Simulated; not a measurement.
```yaml
crystal:
  periodic: [false, false, false]
  atoms:
    - {symbol: Ga, position_ang: [-0.894735, 0.369006, -1.339851]}
    - {symbol: C, position_ang: [-2.500701, -0.746377, -1.673076]}
    - {symbol: C, position_ang: [-0.214580, 1.892365, -2.412633]}
    - {symbol: S, position_ang: [-1.011001, 1.080554, 0.983901]}
    - {symbol: C, position_ang: [-0.262684, 2.756893, 0.946298]}
    - {symbol: Ga, position_ang: [0.907209, -0.375078, 1.331467]}
    - {symbol: C, position_ang: [0.270602, -1.890012, 2.442014]}
    - {symbol: C, position_ang: [2.503459, 0.769054, 1.608649]}
    - {symbol: S, position_ang: [0.993469, -1.121295, -0.981545]}
    - {symbol: C, position_ang: [0.206274, -2.778747, -0.911281]}
    - {symbol: H, position_ang: [-3.377476, -0.092266, -1.858450]}
    - {symbol: H, position_ang: [-2.362761, -1.394257, -2.563445]}
    - {symbol: H, position_ang: [-2.738705, -1.393435, -0.805183]}
    - {symbol: H, position_ang: [0.799258, 2.202040, -2.089274]}
    - {symbol: H, position_ang: [-0.154686, 1.599092, -3.480812]}
    - {symbol: H, position_ang: [-0.887993, 2.770864, -2.336291]}
    - {symbol: H, position_ang: [-0.018058, 3.056286, 1.982723]}
    - {symbol: H, position_ang: [0.654979, 2.783148, 0.331079]}
    - {symbol: H, position_ang: [-1.004141, 3.463973, 0.529217]}
    - {symbol: H, position_ang: [0.963435, -2.754123, 2.380760]}
    - {symbol: H, position_ang: [0.210211, -1.574363, 3.503537]}
    - {symbol: H, position_ang: [-0.737678, -2.229840, 2.132350]}
    - {symbol: H, position_ang: [2.385452, 1.418396, 2.500256]}
    - {symbol: H, position_ang: [3.396596, 0.130510, 1.766125]}
    - {symbol: H, position_ang: [2.700803, 1.416043, 0.730730]}
    - {symbol: H, position_ang: [0.926112, -3.491950, -0.467711]}
    - {symbol: H, position_ang: [-0.718873, -2.768401, -0.306689]}
    - {symbol: H, position_ang: [-0.033776, -3.098080, -1.942855]}
basis:
  gaussian: {orbitals: def2-TZVP}
magnetization: {spin_polarized: true, initial_magnetization: 2}
hamiltonian: {xc: pbe0, dispersion: d4}
scf: {omitted_lower_state_checks: [starts]}
output: {orbitals: {seedname: orbitals}}
```

```sh
$ dft run in.yaml --threads 4 --pin off --events-out ev --progress --plain --max-ram 6963MiB
```

Question: Does this run fit into the memory that it is given?

Answer: No. It has 464 basis functions, and the program plans for 8 GiB where 7 GiB are given.

The PBE0-D4/def2-TZVP single point behind this (28 atoms in its input) lasted 14 s of wall time on 4 threads of Arm Neoverse V1. The host was shared, and the program was a development build.
